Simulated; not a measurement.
Start from `C#C[Se]C` and change one atom or group to get `C#C[SeH]`.

PBE0-D4/def2-TZVP geometries, multiplicity 1. Each molecule was computed in one conformer, which needn't be the lowest.

Scalar relativity is left out up to krypton.

```csv
property,`C#C[Se]C`
size of the dipole moment (B3LYP/def2-TZVPP) / D,1.50
LUMO energy (PBE0/def2-TZVPP) / eV,-0.37
HOMO–LUMO gap (B3LYP/def2-TZVPP) / eV,5.54
HOMO energy (B3LYP/def2-TZVPP) / eV,-6.15
HOMO energy (PBE/def2-TZVPP) / eV,-5.28
zero-point energy (PBE0-D4/def2-TZVP) / kJ/mol,147.4
```

Question: What does the change do to each property? (An estimate is asked.)

Answer: Computed: 
| property | `C#C[SeH]` | shift |
| --- | --- | --- |
| size of the dipole moment (B3LYP/def2-TZVPP) / D | 0.55 | -0.95 |
| LUMO energy (PBE0/def2-TZVPP) / eV | -0.48 | -0.11 |
| HOMO–LUMO gap (B3LYP/def2-TZVPP) / eV | 5.85 | 0.31 |
| HOMO energy (B3LYP/def2-TZVPP) / eV | -6.59 | -0.44 |
| HOMO energy (PBE/def2-TZVPP) / eV | -5.71 | -0.43 |
| zero-point energy (PBE0-D4/def2-TZVP) / kJ/mol | 68.3 | -79.1 |

With PBE0 the HOMO falls by 0.44 eV and the LUMO falls by 0.11 eV, so the gap widens by about 0.33 eV. PBE moves the HOMO by -0.43 eV and ωB97M-V by -0.46 eV. The zero-point energy changes by -79.1 kJ/mol with -9 modes. Dipoles are sizes alone; their direction can turn.

B3LYP here is the variant with VWN-RPA as its local correlation; programs differ in this.

Spin–orbit coupling is left out; it splits and shifts lone-pair levels of the heavy atoms by tenths of an eV.

Positive LUMOs are unbound, so they and the gaps depend on the basis.

Wall-clock times of runs on species here (5 to 8 atoms): PBE0-D4/def2-TZVPP single point (2 runs), 1.5 to 3.5 s each; B97M-V/def2-TZVPP single point (2 runs), 4 to 11 s each; wB97M-V/def2-TZVPP single point (2 runs), 5.5 to 14 s each; PBE0-D4/def2-TZVP relaxation (2 runs), 9 to 24 s each; PBE0-D4/def2-TZVP vibrational analysis (2 runs), 39 s to 2.3 min each. They ran on 2 threads of AMD EPYC 7B13 or Arm Neoverse V1. The hosts were shared, and the program was a development build.
